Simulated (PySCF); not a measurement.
A geometry optimisation, step by step.

Compound: B(OEt2)H3, C₄H₁₃BO.
Bonds: B1–O2, O2–C3, O2–C5, C3–C4, C5–C6. Hydrogens: H17, H18, H19 on B1; H7, H8 on C3; H9, H10, H11 on C4; H12, H13 on C5; H14, H15, H16 on C6.

Method: PBE0-D3(BJ)/def2-SVP geometry optimisation, gas phase (PySCF 2.14.0); density fitting, grid level 1; the optimiser is geomeTRIC in internal coordinates, started from a GFN2-xTB structure with every atom displaced at random (about 0.03 Å). 5 of its 9 geometries are shown. The frame can shift and turn from step to step; on so coarse a grid that alone can change the energy by a few meV, and forces under 0.02 eV/Å are noise.

Step 0: E = -7068.3278 eV, largest atomic force 7.535 eV/Å
```
atom  x, y, z in Å  |  force x, y, z in eV/Å
B1      0.148    0.000   -2.038   -3.342   2.651  -0.094
O2     -0.055    0.137   -0.409    0.299   0.027  -0.944
C3      0.103   -1.135    0.183    6.772   0.538   1.077
C4     -1.081   -1.796    0.418   -7.167  -1.171   2.012
C5      0.748    1.175    0.113   -0.248   2.106   1.382
C6      0.200    1.687    1.478   -0.386  -2.279  -0.886
H7      0.707   -1.005    1.166   -0.897   0.009  -1.239
H8      0.841   -1.720   -0.463   -0.875   0.532   0.417
H9     -1.800   -1.204    1.170    1.499  -0.935  -1.409
H10    -1.712   -1.896   -0.490    0.299   0.001   0.062
H11    -1.060   -2.805    0.870    0.674   0.201  -0.184
H12     1.820    0.877    0.255   -0.608  -0.006  -0.558
H13     0.626    2.037   -0.612    0.489  -1.095   0.447
H14     0.199    0.900    2.262    0.101   0.167  -0.273
H15     0.788    2.483    1.836    1.117   1.362   0.501
H16    -0.823    2.036    1.393   -0.531   0.180  -0.228
H17     1.247   -0.085   -2.288    2.437  -0.487  -0.183
H18    -0.331    1.153   -2.398    0.528  -1.086   0.208
H19    -0.627   -0.844   -2.360   -0.161  -0.714  -0.108
```

Step 2: E = -7069.3718 eV, largest atomic force 0.266 eV/Å
```
atom  x, y, z in Å  |  force x, y, z in eV/Å
B1      0.077    0.062   -2.051   -0.112   0.053   0.165
O2     -0.018    0.142   -0.409    0.047  -0.071  -0.105
C3      0.158   -1.141    0.225    0.157   0.070  -0.024
C4     -1.172   -1.800    0.433   -0.190  -0.185  -0.018
C5      0.751    1.218    0.145   -0.020   0.049   0.064
C6      0.209    1.672    1.478   -0.009   0.014  -0.047
H7      0.678   -0.981    1.178    0.000   0.064   0.105
H8      0.827   -1.732   -0.418   -0.030  -0.016  -0.080
H9     -1.811   -1.214    1.105   -0.017   0.081   0.070
H10    -1.700   -1.919   -0.523    0.032  -0.003  -0.024
H11    -1.032   -2.798    0.875    0.021   0.007  -0.007
H12     1.807    0.905    0.197    0.014  -0.006   0.005
H13     0.673    2.015   -0.604    0.033   0.015  -0.030
H14     0.238    0.877    2.238    0.016  -0.008   0.028
H15     0.817    2.511    1.852   -0.046  -0.036  -0.018
H16    -0.832    2.013    1.376    0.023   0.005   0.010
H17     1.278   -0.075   -2.257   -0.010  -0.077  -0.059
H18    -0.380    1.127   -2.420   -0.004   0.097  -0.011
H19    -0.630   -0.889   -2.336    0.095  -0.054  -0.023
```

Step 4: E = -7069.3804 eV, largest atomic force 0.070 eV/Å
```
atom  x, y, z in Å  |  force x, y, z in eV/Å
B1      0.063    0.072   -2.044   -0.013   0.011   0.050
O2      0.000    0.135   -0.410    0.048  -0.010  -0.032
C3      0.170   -1.149    0.225   -0.057   0.003  -0.010
C4     -1.172   -1.802    0.439    0.067   0.017  -0.010
C5      0.765    1.213    0.150   -0.010   0.004  -0.026
C6      0.197    1.674    1.469   -0.003   0.004   0.006
H7      0.688   -0.984    1.180    0.011  -0.007  -0.004
H8      0.824   -1.746   -0.430    0.009   0.002   0.013
H9     -1.798   -1.201    1.114   -0.014  -0.004  -0.001
H10    -1.695   -1.918   -0.520   -0.011   0.002   0.005
H11    -1.031   -2.798    0.883   -0.010   0.002   0.005
H12     1.819    0.895    0.223   -0.010  -0.012   0.019
H13     0.709    2.005   -0.607    0.005  -0.005   0.004
H14     0.218    0.888    2.238    0.003  -0.003  -0.002
H15     0.792    2.519    1.846    0.002   0.006  -0.003
H16    -0.842    2.013    1.347   -0.006  -0.008  -0.003
H17     1.256   -0.083   -2.291   -0.009   0.004  -0.002
H18    -0.393    1.149   -2.394    0.003  -0.006  -0.005
H19    -0.632   -0.887   -2.334   -0.003   0.001  -0.004
```

Step 6: E = -7069.3820 eV, largest atomic force 0.028 eV/Å
```
atom  x, y, z in Å  |  force x, y, z in eV/Å
B1      0.053    0.078   -2.039    0.002  -0.010  -0.026
O2      0.017    0.129   -0.411    0.014  -0.006   0.018
C3      0.180   -1.155    0.222   -0.021  -0.009   0.001
C4     -1.164   -1.799    0.444    0.003   0.010  -0.002
C5      0.778    1.206    0.155   -0.012   0.009   0.009
C6      0.183    1.679    1.458    0.000  -0.005  -0.004
H7      0.706   -0.994    1.174    0.004   0.001   0.001
H8      0.827   -1.757   -0.435    0.001   0.000   0.000
H9     -1.784   -1.193    1.121    0.000   0.003   0.002
H10    -1.695   -1.914   -0.510    0.004  -0.003   0.000
H11    -1.030   -2.795    0.891    0.005  -0.002  -0.002
H12     1.827    0.878    0.257    0.000  -0.001   0.001
H13     0.745    1.992   -0.609    0.007   0.000  -0.002
H14     0.192    0.899    2.233    0.001  -0.001  -0.001
H15     0.768    2.529    1.839    0.001   0.004  -0.001
H16    -0.854    2.012    1.311   -0.001  -0.002  -0.001
H17     1.239   -0.082   -2.312    0.011   0.008   0.005
H18    -0.403    1.158   -2.377   -0.004  -0.004  -0.002
H19    -0.648   -0.877   -2.327   -0.013   0.008   0.004
```

Step 8: E = -7069.3823 eV, largest atomic force under 0.02 eV/Å
```
atom  x, y, z in Å  |  force x, y, z in eV/Å
B1      0.052    0.077   -2.040    0.004   0.000  -0.012
O2      0.024    0.126   -0.412    0.000   0.001   0.008
C3      0.183   -1.158    0.222    0.011   0.006   0.000
C4     -1.162   -1.796    0.449   -0.008  -0.004   0.002
C5      0.783    1.203    0.157   -0.004  -0.003   0.000
C6      0.177    1.682    1.452    0.001   0.001  -0.002
H7      0.714   -0.998    1.172   -0.001   0.000   0.000
H8      0.826   -1.763   -0.436   -0.002  -0.001  -0.001
H9     -1.778   -1.188    1.127    0.000   0.001   0.000
H10    -1.696   -1.912   -0.504    0.001   0.000   0.000
H11    -1.028   -2.792    0.897    0.000   0.000   0.000
H12     1.829    0.873    0.270    0.001   0.001   0.000
H13     0.760    1.986   -0.611    0.001   0.001   0.000
H14     0.180    0.904    2.231    0.000   0.000   0.001
H15     0.757    2.535    1.835   -0.001  -0.001   0.000
H16    -0.860    2.012    1.295    0.000   0.001   0.000
H17     1.238   -0.082   -2.318   -0.003  -0.001   0.001
H18    -0.404    1.159   -2.375    0.000   0.000   0.002
H19    -0.655   -0.874   -2.326    0.001  -0.001   0.001
```

Problem. Summarise the path.

Solution. The energy falls by 24.32 kcal/mol from step 0 to step 8; nine tenths of that is first reached at step 1. It falls at every step. The largest force goes from 7.535 to under 0.02 eV/Å. Among the bonds C3–C4 changes most, from 1.377 to 1.505 Å; the atoms move by 0.071 Å rms after alignment.

What follows is the cost of the whole optimisation. The run took 3.0 min of wall time on one thread, AMD EPYC (x86_64), shared host with 64 logical CPUs at a one-minute load of 61, and the process peaked at 0.67 GiB of memory.
